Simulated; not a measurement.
Reactions of C2H8SiSn, SMILES `C=C[SiH2][SnH3]`.

Gas-phase electronic energies from the program, PBE0-D4/def2-TZVP geometries. CCSD(T)/CBS adds triple-zeta CCSD(T) − MP2 to the extrapolated MP2 energy (def2 sets, frozen cores). This one scheme is used for every species, atoms too. Functionals use def2-TZVPP. No spin–orbit coupling; open shells (•) take unrestricted orbitals. Spin–orbit coupling would lower the free atoms: a little for C, Si; strongly for Sn. def2 core potentials past Kr. For Sn outer-core shells are correlated without core-valence functions, so the limit isn't a true one: a few kJ/mol of doubt a bond, and 10 to 20 or more in all where bonds break to atoms. Each species was taken in one conformer, which may not be the lowest.

```json
{"reaction": "`C=C[SiH2][SnH3]` + `BN` → `C=C[SiH2]BN` + `[SnH4]`", "HF/CBS(def2) (kJ/mol)": "47", "ωB97X-V (kJ/mol)": "43", "PBE0-D4 (kJ/mol)": "47"}
{"reaction": "`C=C[SiH2][SnH3]` → `[SiH3][CH]1[CH2][SnH2]1`", "HF/CBS(def2) (kJ/mol)": "67", "ωB97X-V (kJ/mol)": "51", "PBE0-D4 (kJ/mol)": "37"}
{"reaction": "`C=C[SiH2][SnH3]` + HCl → `Cl[SiH2][SnH3]` + `C=C`", "HF/CBS(def2) (kJ/mol)": "-103", "ωB97X-V (kJ/mol)": "-90", "PBE0-D4 (kJ/mol)": "-87"}
{"reaction": "`C=C[SiH2][SnH3]` + H₂S → `S[SiH2][SnH3]` + `C=C`", "HF/CBS(def2) (kJ/mol)": "-57", "ωB97X-V (kJ/mol)": "-54", "PBE0-D4 (kJ/mol)": "-56"}
{"reaction": "`C=C[SiH2][SnH3]` + H–F → `F[SiH2][SnH3]` + `C=C`", "HF/CBS(def2) (kJ/mol)": "-146", "ωB97X-V (kJ/mol)": "-121", "PBE0-D4 (kJ/mol)": "-107"}
{"reaction": "`C=C[SiH2][SnH3]` + `N=CS` → `N=C[S][SnH3]` + `C=C[SiH3]`", "HF/CBS(def2) (kJ/mol)": "-36", "ωB97X-V (kJ/mol)": "-26", "PBE0-D4 (kJ/mol)": "-22"}
{"reaction": "`C=C[SiH2][SnH3]` → 2 C• + 8 H• + Si• + Sn•", "HF/CBS(def2) (kJ/mol)": "2902", "ωB97X-V (kJ/mol)": "3903", "PBE0-D4 (kJ/mol)": "3866"}
{"reaction": "`C=C[SiH2][SnH3]` + `OC(F)(F)F` → `FC(F)(F)[O][SnH3]` + `C=C[SiH3]`", "HF/CBS(def2) (kJ/mol)": "-32", "ωB97X-V (kJ/mol)": "-19", "PBE0-D4 (kJ/mol)": "2"}
{"reaction": "`C=C[SiH2][SnH3]` + `N=C=O` → `O=C=[N][SnH3]` + `C=C[SiH3]`", "HF/CBS(def2) (kJ/mol)": "-50", "ωB97X-V (kJ/mol)": "-23", "PBE0-D4 (kJ/mol)": "-6"}
{"reaction": "`C=C[SiH2][SnH3]` + CH₃OH → `CO[SiH2][SnH3]` + `C=C`", "HF/CBS(def2) (kJ/mol)": "-94", "ωB97X-V (kJ/mol)": "-81", "PBE0-D4 (kJ/mol)": "-72"}
```

(1) Give the CCSD(T)/CBS values in the same order. (An estimate is asked.)

Largest T1 diagnostic: 0.018, for `N=C=O`.

## Answers

(1) The program gave: 52, 35, -88, -54, -113, -30, 3894, -14, -20, -80 kJ/mol.

Wall times of runs on species here (2 to 13 atoms): PBE0-D4/def2-TZVPP single point (21 runs), 0.15 to 4.3 s each; wB97X-V/def2-TZVPP single point (21 runs), 0.4 to 13 s each; PBE0-D4/def2-TZVP relaxation (21 runs), 0.6 to 57 s each; CCSD(T)/def2-TZVPP single point (21 runs), 0.25 s to 6.6 min each; PBE0-D4/def2-TZVP vibrational analysis (15 runs), 1.2 s to 2.8 min each. They ran on 2 to 4 threads of various AMD EPYC, Arm Neoverse and Intel Xeon processors (where recorded). Some hosts were shared with other jobs. The program was a development build.
